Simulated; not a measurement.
Values are calculated unless marked as measured or tabulated.
Lr4+, configuration [Rn] 5f13. Level of theory: scalar-relativistic Kohn-Sham, r2SCAN, spin-polarised, spherical densities, finite nucleus; open shells are filled with parallel spins first (spin-orbit coupling, left out, can overturn this in heavy ions); meta-GGA in the generalised Kohn-Sham scheme; Fermi nuclear charge, rms radius 5.95 fm (estimated from 0.836 A^(1/3) + 0.57 fm) (a radial shooting solver on a logarithmic mesh with Libxc functionals).

Unscreened Slater integrals over Kohn-Sham orbitals (cm^-1). They are taken over the spin-up orbitals.

| integral | value |
|---|---|
| F0(5f,5f) | 210260 |
| F2(5f,5f) | 105230 |
| F4(5f,5f) | 69139 |
| F6(5f,5f) | 50946 |
| F0(5f,6p) | 158240 |
| F2(5f,6p) | 67075 |
| G2(5f,6p) | 39258 |
| G4(5f,6p) | 29775 |
| F0(5f,6s) | 184160 |
| G3(5f,6s) | 53719 |
| F0(6p,6p) | 137450 |
| F2(6p,6p) | 75613 |
| F0(6p,6s) | 150350 |
| G1(6p,6s) | 91740 |
| F0(6s,6s) | 170010 |

Derived for the open shells (J is the average intra-shell exchange parameter used in DFT+U). 5f: F4/F2 = 0.657, F6/F2 = 0.484, J = (286 F2 + 195 F4 + 250 F6)/6435 = 8751 cm^-1.

The calculation behind this took 0.39 s on one thread (processor not recorded).
